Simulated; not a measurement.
Geometry optimisation, RKS PBE0/6-31G.

The input (input.yaml):

```yaml
crystal:
  periodic: [false, false, false]
  atoms:
    - { symbol: "N", position_ang: [-0.2031, -2.1085, -1.8439] }
    - { symbol: B, position_ang: [-0.8215, -0.8523, -1.1368] }
    - { symbol: F, position_ang: [-2.0842, -0.2518, -1.6057] }
    - { symbol: Si, position_ang: [0.1824, -0.0835, 0.3922] }
    - { symbol: S, position_ang: [-1.1789, -0.1891, 2.0927] }
    - { symbol: C, position_ang: [0.5658, 1.6961, 0.0235] }
    - { symbol: S, position_ang: [1.6176, 2.3554, 1.3692] }
    - { symbol: H, position_ang: [0.7506, -1.7965, -2.1791] }
    - { symbol: H, position_ang: [-0.1525, -2.809, -1.1057] }
    - { symbol: H, position_ang: [1.3306, -0.8712, 0.6792] }
    - { symbol: H, position_ang: [-1.265, -1.5854, 2.0671] }
    - { symbol: H, position_ang: [1.1624, 1.7207, -0.9052] }
    - { symbol: H, position_ang: [-0.4038, 2.3157, -0.1041] }
    - { symbol: H, position_ang: [0.4867, 2.4301, 2.2854] }
basis:
  gaussian: { orbitals: "6-31G" }
hamiltonian:
  xc: pbe0
relax:
  f_tol: 0.015
  max_steps: 40
```

Launched with:

```bash
$ dft run input.yaml --threads 1 --pin off --max-ram 2048MiB --backend cpu --events-out ev --progress --plain --runs-dir out
```

Where does it end, and by what steps?

It converged. The force dipped under the threshold on the way, but the program's further checks kept it going. Limits of this set-up: no polarisation functions. After 32 steps the energy has fallen by 2.484 eV; H8 moved furthest, 1.67 Å.

```json
{"step": "0", "energy less start (eV)": "0.0000", "largest force component (eV/Å)": "3.255", "accepted": "yes"}
{"step": "2", "energy less start (eV)": "-1.0832", "largest force component (eV/Å)": "1.452", "accepted": "yes"}
{"step": "4", "energy less start (eV)": "-1.3546", "largest force component (eV/Å)": "0.922", "accepted": "yes"}
{"step": "6", "energy less start (eV)": "-1.8857", "largest force component (eV/Å)": "1.379", "accepted": "yes"}
{"step": "8", "energy less start (eV)": "-2.3452", "largest force component (eV/Å)": "0.632", "accepted": "yes"}
{"step": "10", "energy less start (eV)": "-2.3931", "largest force component (eV/Å)": "0.500", "accepted": "yes"}
{"step": "12", "energy less start (eV)": "-2.4353", "largest force component (eV/Å)": "0.296", "accepted": "yes"}
{"step": "14", "energy less start (eV)": "-2.4490", "largest force component (eV/Å)": "0.280", "accepted": "yes"}
{"step": "16", "energy less start (eV)": "-2.3956", "largest force component (eV/Å)": "0.717", "accepted": "no"}
{"step": "18", "energy less start (eV)": "-2.4608", "largest force component (eV/Å)": "0.111", "accepted": "yes"}
{"step": "20", "energy less start (eV)": "-2.4666", "largest force component (eV/Å)": "0.150", "accepted": "yes"}
{"step": "22", "energy less start (eV)": "-2.4726", "largest force component (eV/Å)": "0.185", "accepted": "yes"}
{"step": "24", "energy less start (eV)": "-2.4767", "largest force component (eV/Å)": "0.197", "accepted": "yes"}
{"step": "26", "energy less start (eV)": "-2.4823", "largest force component (eV/Å)": "0.052", "accepted": "yes"}
{"step": "28", "energy less start (eV)": "-2.4833", "largest force component (eV/Å)": "0.041", "accepted": "yes"}
{"step": "30", "energy less start (eV)": "-2.4836", "largest force component (eV/Å)": "0.019", "accepted": "yes"}
{"step": "32", "energy less start (eV)": "-2.4836", "largest force component (eV/Å)": "0.008", "accepted": "yes"}
```

```xyz
14
Properties=species:S:1:pos:R:3
N -0.234 -2.116 -1.947
B -0.647 -0.920 -1.367
F -1.643 -0.194 -1.997
Si 0.163 -0.175 0.334
S -1.388 -0.393 1.959
C 0.638 1.673 0.158
S 1.125 2.504 1.775
H -0.650 -2.473 -2.797
H 0.479 -2.703 -1.545
H 1.373 -0.948 0.791
H -0.528 -0.524 3.025
H 1.525 1.755 -0.478
H -0.168 2.241 -0.314
H -0.059 2.245 2.432
```

Time of the run: 3.7 min on 1 thread of Intel(R) Xeon(R) Platinum 8488C (Sapphire Rapids) (shared host), peak memory 0.26 GiB.
